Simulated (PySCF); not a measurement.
How methods differ on the ionisation energy of Bk(57+)

Bk(57+) [Kr] 4d4 (5D) → Bk(58+) [Kr] 4d3 (4F), as a difference of total energies. Calculation: PySCF 2.14, in an even-tempered Gaussian basis (18 s from 8.6 bohr⁻², ratio 2.5; 14 p from 11 bohr⁻², ratio 2.5; 8 d from 11 bohr⁻², ratio 2.5; 4 f from 47 bohr⁻², ratio 2.7; 3 g from 71 bohr⁻², ratio 2.7); scalar relativity by spin-free X2C-1e. The calculations carry no spin-orbit coupling.

| method | ionisation energy (eV) |
| --- | --- |
| UHF | 3591.5 |
| BHandHLYP | 3592.6 |
| r2SCAN0 | 3592.7 |

Spin-orbit coupling is strong in these open shells (close to jj coupling). The scalar numbers leave it out and a first-order estimate fails, so it can dominate the gap to the real levels.

Breit and QED terms and the two-electron picture change are absent.

For comparison: 3630 ± 6 eV (theoretical estimate listed by NIST; NIST Atomic Spectra Database, ionization energies).
